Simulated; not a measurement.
Values are calculated unless marked as measured or tabulated.
Bi III, configuration [Hg] 6p1. Code: a radial shooting solver on a logarithmic mesh with Libxc functionals. Model: scalar-relativistic Kohn-Sham, PBE, spin-unpolarised, spherical densities, point nucleus.

Normalised radial functions P(r) = r R(r), r in bohr:

```
   r/bohr * 5p, o 6p (the largest magnitude, 1.22, reaches the edge; | marks zero, & curves that meet)
 0.002025                             &
 0.002745                             &
  0.00372                             o*
 0.005041                             o*
 0.006832                             o*
  0.00926                             |o*
  0.01255                             |o *
  0.01701                             | o  *
  0.02287                             | o   *
  0.03099                             | o    *
    0.042                             | o    *
  0.05692                             |o *
  0.07714                          * o|
   0.1046                    *     o  |
   0.1417                    *     o  |
    0.192                            *o
   0.2582                             |   o      *
   0.3499                             |   o         *
   0.4742                            o*
   0.6427          *           o      |
    0.871  *                   o      |
     1.18         *                   |o
      1.6                    *        |          o
    2.168                           * |               o
    2.915                             *             o
    3.951                             *       o
    5.354                             *  o
    7.257                             &
```

5p: eigenvalue -113.42 eV, 3 radial nodes at r = 0.0683, 0.197, 0.476 bohr, <r> = 0.948 bohr, 90 % of the charge inside 1.36 bohr. 6p: eigenvalue -19.195 eV, 4 radial nodes at r = 0.0681, 0.195, 0.463, 1.14 bohr, <r> = 2.62 bohr, 90 % of the charge inside 3.82 bohr.

The calculation behind this took 0.19 s of wall time on one thread (processor not recorded).
